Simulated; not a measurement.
Reactions of BClH5NOSi (`NB(Cl)O[SiH3]`).

Isolated molecules relaxed with PBE0-D4/def2-TZVP; ΔE leaves out vibrations. CBS: MP2 limit from def2 TZ/QZ plus the TZ coupled-cluster correction, frozen cores. This one scheme is used for every species, atoms too. DFT in def2-TZVPP. B3LYP here is the variant with VWN-RPA as its local correlation; programs differ in this. No spin–orbit coupling; open shells (•) take unrestricted orbitals. Spin–orbit coupling would lower the free atoms: a little for B, Cl, O, Si. Bonds to Sc are less sure, by a few kJ/mol each and by 10 to 20 or more in all where they break to atoms, as the def2 sets lack core-valence functions. Scalar relativity is left out up to krypton. Each species was taken in one conformer, which may not be the lowest.

```
                                                                                 reaction  r2SCAN-D4 (kJ/mol)  B3LYP-D4 (kJ/mol)  B2PLYP (kJ/mol)  CCSD/CBS(def2) (kJ/mol)
                                          `NB(Cl)O[SiH3]` + `BO` → `BOB(N)Cl` + `O[SiH3]`                  20                 22               20                       19
`NB(Cl)O[SiH3]` + `[CH3][Sc]([Cl])[O][SiH3]` → `CB(N)Cl` + `[SiH3][O][Sc]([Cl])[O][SiH3]`                -116               -115             -120                     -115
                                        `NB(Cl)O[SiH3]` → B• + Cl• + 5 H• + N• + O• + Si•                3737               3731             3693                     3675
           `NB(Cl)O[SiH3]` + `F[CH2][AlH][SiH3]` → `F[CH2][Al]([SiH3])[SiH3]` + `NB(O)Cl`                  63                 73               75                       75
                                            `NB(Cl)O[SiH3]` + H–F → `NB(F)Cl` + `O[SiH3]`                 -23                -17              -22                      -14
                                 `NB(Cl)O[SiH3]` + `O[SiH3]` → `NB(O[SiH3])O[SiH3]` + HCl                 -33                -38              -32                      -36
                                                `NB(Cl)O[SiH3]` + H₂ → `[SiH3]OBCl` + NH₃                  88                 85               80                       78
                                             `NB(Cl)O[SiH3]` + H₂S → `NB(S)O[SiH3]` + HCl                  27                 28               30                       28
                                      `NB(Cl)O[SiH3]` + `NCCO` → `OCCN[SiH3]` + `NB(O)Cl`                  33                 36               37                       39
                                      `NB(Cl)O[SiH3]` + `OC=S` → `NB(Cl)OC=S` + `O[SiH3]`                  14                 14               12                       13
```

Problem. Give the CCSD(T)/CBS values in the same order. (Best estimate.)

Solution. Computed: 20, -117, 3726, 71, -12, -35, 80, 26, 37, 12 kJ/mol.

Largest T1 diagnostic: 0.018, for `OC=S`.

Wall times of runs on species here (2 to 14 atoms): PBE0-D4/def2-TZVPP single point (23 runs), 0.05 to 26 s each on 2 to 4 threads, plus one NVIDIA H100 GPU for 3 of the runs; r2SCAN-D4/def2-TZVPP single point (23 runs), 0.2 to 59 s each on 2 to 4 threads, plus one NVIDIA H100 GPU for 3 of the runs; CCSD(T)/def2-TZVPP single point (23 runs), 0.1 s to 5.7 min each on 2 to 4 threads, plus one NVIDIA H100 GPU for 7 of the runs; PBE0-D4/def2-TZVP vibrational analysis (21 runs), 0.15 s to 4.9 min each on 2 to 4 threads, plus one NVIDIA H100 GPU for 3 of the runs. They ran on various AMD EPYC, Arm Neoverse and Intel Xeon processors (where recorded). Some hosts and some GPUs were shared with other jobs. The program was a development build.
